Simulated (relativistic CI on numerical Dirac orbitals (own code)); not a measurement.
Bh66+: q coefficients and field-shift factors

Computed by Dirac-Coulomb-Breit CI, KLI orbitals optimised for each configuration, derivatives by finite differences, unscaled Slater integrals, QED left out (own radial code, finite nucleus).

CI space (outside the closed core [Ar] 3d10): 4s2 4p6 4d5, 4s2 4p6 4d4 4f, 4s2 4p4 4d7, 4s 4p6 4d6, 4p6 4d7, 4s2 4p6 4d4 5s, 4s2 4p6 4d3 5s2, 4p6 4d5 5s2. Levels of other configurations are missing.

With x = (α/α₀)² − 1 an excitation energy changes as ω = ω₀ + qx; K = 2q/ω₀ is the relative enhancement. Terms are leading LS components, so labels can repeat. The field-shift factor is F = δν/δ⟨r²⟩ for the transition from the lowest level.

Lowest level 4s2 4p6 4d5 2D_5/2.

```csv
Level,ω₀ (cm⁻¹),q (cm⁻¹),K,F (GHz/fm²)
4s2 4p6 4d5 6S_5/2,929706,1.051e+06,2.26,210
4s2 4p6 4d5 4G_7/2,992045,1.046e+06,2.11,211
4s2 4p6 4d5 4D_3/2,999913,1.051e+06,2.1,208
4s2 4p6 4d5 2H_11/2,1005532,1.039e+06,2.07,217
4s2 4p6 4d5 2G_9/2,1034720,1.046e+06,2.02,214
4s2 4p6 4d5 2D_5/2,1054967,1.051e+06,1.99,211
4s2 4p6 4d5 2F_7/2,1076618,1.049e+06,1.95,210
4s2 4p6 4d5 2S_1/2,1082460,1.063e+06,1.96,208
4s2 4p6 4d5 2D_3/2,1179309,1.063e+06,1.8,219
4s2 4p6 4d5 6S_5/2,1910631,2.1e+06,2.2,416
4s2 4p6 4d5 4D_7/2,1964454,2.099e+06,2.14,417
4s2 4p6 4d5 4G_11/2,1972448,2.091e+06,2.12,425
4s2 4p6 4d5 4G_9/2,1980147,2.095e+06,2.12,419
```

At this charge energies of transitions that change n are usually good to better than 1 %, and those within a shell (Δn = 0) to a few per cent.
